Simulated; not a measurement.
Reactions of C₂H₅FO₂Si, SMILES `C=C[Si](O)(O)F`.

Program: an electronic-structure code. Geometries: PBE0-D4/def2-TZVP. ΔE: electronic, gas phase. CCSD(T)/CBS is the MP2 limit (def2-TZVPP, def2-QZVPP) plus CCSD(T) − MP2 in def2-TZVPP, frozen cores. This one scheme is used for every species, atoms too. No spin–orbit coupling; open shells (•) take unrestricted orbitals. Spin–orbit coupling would lower the free atoms: a little for C, F, O, Si. One conformer a species, not always the lowest.

(1) Order these by ΔE at CCSD(T)/CBS, lowest first. (An estimate is asked.)
A. `C=C[Si](O)(O)F` + `c1ccoc1` → `C=Cc1ccco1` + `O[SiH](O)F`
B. `C=C[Si](O)(O)F` + CH₄ → `C=C[Si](C)(O)F` + H₂O
C. `C=C[Si](O)(O)F` → 2 C• + F• + 5 H• + 2 O• + Si•
D. `C=C[Si](O)(O)F` + H₂ → `O[SiH](O)F` + `C=C`
E. `C=C[Si](O)(O)F` + NH₃ → `N[Si](O)(O)F` + `C=C`
F. `C=C[Si](O)(O)F` + HCl → `O[Si](O)(F)Cl` + `C=C`
G. `C=C[Si](O)(O)F` + NH₃ → `C=C[Si](N)(O)O` + H–F
H. `C=C[Si](O)(O)F` + NH₃ → `C=C[Si](N)(O)F` + H₂O

Largest T1 diagnostic: 0.013, for `c1ccoc1`.

## Answers

(1) F (-21.7 kcal/mol), E (-15.3 kcal/mol), D (-2.8 kcal/mol), A (+1.7 kcal/mol), H (+10.9 kcal/mol), G (+22.1 kcal/mol), B (+26.9 kcal/mol), C (+1127.6 kcal/mol).

Wall times of runs on species here: MP2/def2-QZVPP single point (7 runs), 3 to 57 s each. They ran on 2 to 4 threads of various AMD EPYC, Arm Neoverse and Intel Xeon processors (where recorded), plus one NVIDIA H100 GPU for 3 of the runs. Some shared hosts and GPUs; development build.
